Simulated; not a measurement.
Program: an electronic-structure code.

The input (input.yaml):

```yaml
accuracy: low
crystal:
  lattice:
    - [7.67918, 0.0, 0.0]
    - [0.0, 7.67918, 0.0]
    - [0.0, 0.0, 19.219735]
  atoms:
    - { symbol: H, position: [0.409392, 0.0, 0.0520299] }
    - { symbol: H, position: [0.090608, 0.0, 0.0520299] }
    - { symbol: H, position: [0.909392, 0.0, 0.0520299] }
    - { symbol: H, position: [0.590608, 0.0, 0.0520299] }
    - { symbol: H, position: [0.409392, 0.5, 0.0520299] }
    - { symbol: H, position: [0.090608, 0.5, 0.0520299] }
    - { symbol: H, position: [0.909392, 0.5, 0.0520299] }
    - { symbol: H, position: [0.590608, 0.5, 0.0520299] }
    - { symbol: Si, position: [0.25, 0.0, 0.0970617] }
    - { symbol: Si, position: [0.75, 0.0, 0.0970617] }
    - { symbol: Si, position: [0.25, 0.5, 0.0970617] }
    - { symbol: Si, position: [0.75, 0.5, 0.0970617] }
    - { symbol: Si, position: [0.27420055, 0.25043977, 0.16514679] }
    - { symbol: Si, position: [0.76759862, 0.24963083, 0.1579397] }
    - { symbol: Si, position: [0.23912217, 0.7549696, 0.1654184] }
    - { symbol: Si, position: [0.74526849, 0.74438478, 0.16414786] }
    - { symbol: Si, position: [0.02511723, 0.27426843, 0.22802563] }
    - { symbol: Si, position: [0.51906236, 0.26267507, 0.23213087] }
    - { symbol: Si, position: [-0.01581832, 0.75634959, 0.24006955] }
    - { symbol: Si, position: [0.49411861, 0.74205364, 0.23784311] }
    - { symbol: Si, position: [-0.04773524, 0.02948211, 0.29459121] }
    - { symbol: Si, position: [0.49136772, 0.0032481, 0.29999309] }
    - { symbol: Si, position: [-0.02023428, 0.50083887, 0.30105848] }
    - { symbol: Si, position: [0.4947342, 0.50652773, 0.30999684] }
    - { symbol: Si, position: [0.22888161, 0.11628759, 0.3055849] }
    - { symbol: Si, position: [0.72494641, 0.121582, 0.36758489] }
    - { symbol: Si, position: [0.22910647, 0.39676109, 0.35184344] }
    - { symbol: Si, position: [0.7474166, 0.42205862, 0.36835221] }
    - { symbol: Cl, position: [0.77173504, -0.0117167, 0.45680481] }
    - { symbol: Cl, position: [0.21282186, 0.33064804, 0.45670563] }
    - { symbol: Cl, position: [0.76926682, 0.56114145, 0.45776915] }
basis:
  ecutwfc: 420.0
kpoints:
  mp_grid: { grid: [1, 1, 1] }
hamiltonian:
  xc: lda
  pseudopotentials: { kind: paw, paw: { folder: soft_1 } }
scf:
  occupations: { method: fermi_dirac, width: 0.05 }
  lower_state_search: "off"
  max_iter: 69
md:
  timestep: 2.2
  n_steps: 25
  ensemble: nve
  temperature: 600.0
  initial_velocities: maxwell_boltzmann
  seed: 442427
  constraints: [{ sites: [0, 1, 2, 3, 4, 5, 6, 7, 8, 9, 10, 11] }]
  friction: 0.01
```

Run as:

```bash
$ dft run input.yaml --threads 1 --pin off --max-ram 3072MiB --backend cpu --events-out ev --progress --plain --runs-dir out
```

Problem. What does the program answer?

Solution. The program refused the input.

```
Error: invalid value for `md.friction`: only applies to ensemble: nvt_langevin or npt_langevin — drop it or switch ensemble
```

Run time: the LDA dynamics run behind this (31 atoms in its input) lasted 0.02 s of wall time on one thread of Intel Xeon 6975P-C (Granite Rapids). The host was shared, so the time is rough. The program was a development build.
